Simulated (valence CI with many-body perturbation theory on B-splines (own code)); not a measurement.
Results of a calculation; reference values are marked as such.
Energy levels of No LXXXIX

Level of theory: relativistic CI+MBPT: four valence electrons over a frozen Dirac-Fock core [Ne], radial functions for each j: 11 s, 11 p, 10 d, 8 f, 5 g, 2 h, with the one-electron correlation potential Σ1, the two-electron term Σ2, the three-electron term Σ3, Breit, model QED; selected CI, second order for the rest, scaled by the run's own slope (own B-spline code, finite nucleus).

No measured spectrum was set against this ion. As an estimate, large intervals hold to a few tenths of a per cent, small ones and those within an open d or f shell to about a per cent. Among the levels kept, up to 640 cm⁻¹ of a level comes from second order outside the variational space, and about a tenth of that is noise between levels of different J, which matters for small intervals.

Levels 1 to 45 of 167, with energies above the lowest level, (3s^2 3p1/2^2) J=0. "Leading %" is the weight of the configuration and term that name the level; weights of strongly mixed levels are sums over their largest components and can fall short. In the jj column 3d3/2^4 stands for four electrons in 3d with j = 3/2.

| No. | Configuration | Term | J | E (eV) | Leading % | Second component | g | Leading jj |
| --- | --- | --- | --- | --- | --- | --- | --- | --- |
| 1 | 3s²3p² | ³P | 0 | 0.0 | 67 | 33 % 3s²3p² ¹S |  | 3s^2 3p1/2^2 (100 %) |
| 2 | 3s²3p² | ³P | 1 | 1770.0 | 100 |  | 1.476 | 3s^2 3p1/2 3p3/2 (100 %) |
| 3 | 3s²3p² | ¹D | 2 | 1782.3 | 66 | 34 % 3s²3p² ³P | 1.138 | 3s^2 3p1/2 3p3/2 (100 %) |
| 4 | 3s3p³ | ³P° | 2 | 2063.1 | 48 | 23 % 3s3p³ ⁵S° | 1.464 | 3s 3p1/2^2 3p3/2 (97 %) |
| 5 | 3s3p³ | ¹P° | 1 | 2095.0 | 22 | 21 % 3s3p³ ³D° | 1.023 | 3s 3p1/2^2 3p3/2 (69 %) |
| 6 | 3s²3p3d | ³F° | 2 | 2101.0 | 73 | 19 % 3s²3p3d ¹D° | 0.752 | 3s^2 3p1/2 3d3/2 (97 %) |
| 7 | 3s²3p3d | ³D° | 1 | 2182.3 | 35 | 22 % 3s²3p3d ¹P° | 0.911 | 3s^2 3p1/2 3d3/2 (69 %) |
| 8 | 3s3p²3d | ³D | 1 | 2401.8 | 48 | 33 % 3s3p²3d ⁵F | 0.460 | 3s 3p1/2^2 3d3/2 (100 %) |
| 9 | 3s3p²3d | ³D | 2 | 2413.9 | 30 | 15 % 3s3p²3d ³F | 1.083 | 3s 3p1/2^2 3d3/2 (100 %) |
| 10 | 3s²3p3d | ³P° | 2 | 2487.7 | 47 | 35 % 3s²3p3d ³D° | 1.266 | 3s^2 3p1/2 3d5/2 (99 %) |
| 11 | 3s²3p3d | ³F° | 3 | 2491.7 | 47 | 31 % 3s²3p3d ¹F° | 1.084 | 3s^2 3p1/2 3d5/2 (100 %) |
| 12 | 3s3p²3d | ³D | 3 | 2781.7 | 39 | 16 % 3s3p²3d ⁵D | 1.313 | 3s 3p1/2^2 3d5/2 (100 %) |
| 13 | 3s3p²3d | ³D | 2 | 2804.3 | 26 | 23 % 3s3p²3d ³F | 1.031 | 3s 3p1/2^2 3d5/2 (100 %) |
| 14 | 3s²3p² | ³P | 2 | 3565.9 | 66 | 34 % 3s²3p² ¹D | 1.303 | 3s^2 3p3/2^2 (99 %) |
| 15 | 3s²3p² | ¹S | 0 | 3596.4 | 66 | 32 % 3s²3p² ³P |  | 3s^2 3p3/2^2 (99 %) |
| 16 | 3s3p³ | ³D° | 2 | 3814.2 | 50 | 44 % 3s3p³ ⁵S° | 1.498 | 3s 3p1/2 3p3/2^2 (94 %) |
| 17 | 3s3p³ | ³D° | 3 | 3844.4 | 95 |  | 1.292 | 3s 3p1/2 3p3/2^2 (95 %) |
| 18 | 3s3p³ | ³P° | 0 | 3855.1 | 76 | 23 % 3s²3p3d ³P° |  | 3s 3p1/2 3p3/2^2 (76 %) |
| 19 | 3s3p³ | ¹D° | 2 | 3873.2 | 44 | 21 % 3s²3p3d ³D° | 1.103 | 3s 3p1/2 3p3/2^2 (58 %) |
| 20 | 3s3p³ | ³P° | 1 | 3878.5 | 22 | 20 % 3s²3p3d ³P° | 1.221 | 3s 3p1/2 3p3/2^2 (66 %) |
| 21 | 3s3p³ | ³P° | 1 | 3902.7 | 35 | 26 % 3s3p³ ³S° | 1.307 | 3s 3p1/2 3p3/2^2 (99 %) |
| 22 | 3s²3p3d | ³F° | 3 | 3929.6 | 49 | 38 % 3s²3p3d ¹F° | 1.055 | 3s^2 3p3/2 3d3/2 (95 %) |
| 23 | 3s²3p3d | ³P° | 0 | 3948.2 | 76 | 23 % 3s3p³ ³P° |  | 3s^2 3p3/2 3d3/2 (76 %) |
| 24 | 3s²3p3d | ³P° | 1 | 3948.6 | 35 | 26 % 3s²3p3d ³D° | 1.129 | 3s^2 3p3/2 3d3/2 (66 %) |
| 25 | 3s3p³ | ¹D° | 2 | 3951.8 | 32 | 29 % 3s²3p3d ³D° | 1.041 | 3s^2 3p3/2 3d3/2 (52 %) |
| 26 | 3s3p²3d | ⁵F | 2 | 4129.2 | 36 | 16 % 3s3p²3d ³F | 1.075 | 3s 3p1/2 3p3/2 3d3/2 (89 %) |
| 27 | 3s3p²3d | ⁵D | 0 | 4136.3 | 77 | 14 % 3s3p²3d ³P |  | 3s 3p1/2 3p3/2 3d3/2 (97 %) |
| 28 | 3s3p²3d | ⁵D | 1 | 4139.2 | 48 | 24 % 3s3p²3d ⁵F | 1.079 | 3s 3p1/2 3p3/2 3d3/2 (100 %) |
| 29 | 3s3p²3d | ⁵F | 3 | 4148.1 | 39 | 36 % 3s3p²3d ³F | 1.096 | 3s 3p1/2 3p3/2 3d3/2 (99 %) |
| 30 | 3s3p²3d | ³G | 4 | 4174.7 | 33 | 23 % 3s3p²3d ¹G | 1.115 | 3s 3p1/2 3p3/2 3d3/2 (99 %) |
| 31 | 3p⁴ | ³P | 2 | 4176.3 | 32 | 16 % 3p⁴ ¹D | 1.249 | 3s 3p1/2 3p3/2 3d3/2 (49 %) |
| 32 | 3s3p²3d | ³F | 2 | 4192.6 | 48 | 12 % 3s²3d² ³F | 0.899 | 3s 3p1/2 3p3/2 3d3/2 (82 %) |
| 33 | 3p⁴ | ¹S | 0 | 4200.6 | 36 | 19 % 3p⁴ ³P |  | 3p1/2^2 3p3/2^2 (55 %) |
| 34 | 3s3p²3d | ³D | 3 | 4208.5 | 27 | 22 % 3s3p²3d ¹F | 1.115 | 3s 3p1/2 3p3/2 3d3/2 (99 %) |
| 35 | 3s3p²3d | ³P | 1 | 4216.6 | 25 | 17 % 3s3p²3d ⁵P | 1.375 | 3s 3p1/2 3p3/2 3d3/2 (99 %) |
| 36 | 3s3p²3d | ³G | 3 | 4219.7 | 30 | 18 % 3s3p²3d ³F | 1.034 | 3s 3p1/2 3p3/2 3d3/2 (99 %) |
| 37 | 3s3p²3d | ³D | 1 | 4221.6 | 44 | 15 % 3s3p²3d ⁵P | 1.002 | 3s 3p1/2 3p3/2 3d3/2 (100 %) |
| 38 | 3s3p²3d | ³D | 2 | 4228.6 | 17 | 12 % 3p⁴ ³P | 1.234 | 3s 3p1/2 3p3/2 3d3/2 (80 %) |
| 39 | 3s²3p3d | ³F° | 4 | 4249.2 | 99 |  | 1.224 | 3s^2 3p3/2 3d5/2 (99 %) |
| 40 | 3s²3d² | ³F | 2 | 4259.7 | 22 | 20 % 3s3p²3d ³F | 0.977 | 3s 3p1/2 3p3/2 3d3/2 (50 %) |
| 41 | 3s²3p3d | ¹D° | 2 | 4265.8 | 44 | 43 % 3s²3p3d ³P° | 1.195 | 3s^2 3p3/2 3d5/2 (99 %) |
| 42 | 3s3p²3d | ³D | 1 | 4267.0 | 36 | 27 % 3s3p²3d ¹P | 0.992 | 3s 3p1/2 3p3/2 3d3/2 (99 %) |
| 43 | 3s²3d² | ³P | 0 | 4272.3 | 24 | 23 % 3p⁴ ¹S |  | 3s^2 3d3/2^2 (38 %) |
| 44 | 3s²3p3d | ³D° | 3 | 4293.7 | 67 | 30 % 3s²3p3d ¹F° | 1.204 | 3s^2 3p3/2 3d5/2 (98 %) |
| 45 | 3s²3p3d | ¹P° | 1 | 4311.3 | 61 | 28 % 3s²3p3d ³P° | 1.065 | 3s^2 3p3/2 3d5/2 (99 %) |

The ionisation energy to 3s²3p ²P°1/2 of the next ion comes out as 14953 eV (NIST: 15000 ± 300 eV (theoretical)). All 167 levels together are meant to be complete up to 6599.0 eV.

Run time: the run behind this took 73 s (wall time) on one thread of Intel Xeon 6975P-C (Granite Rapids). The host was shared with other jobs.
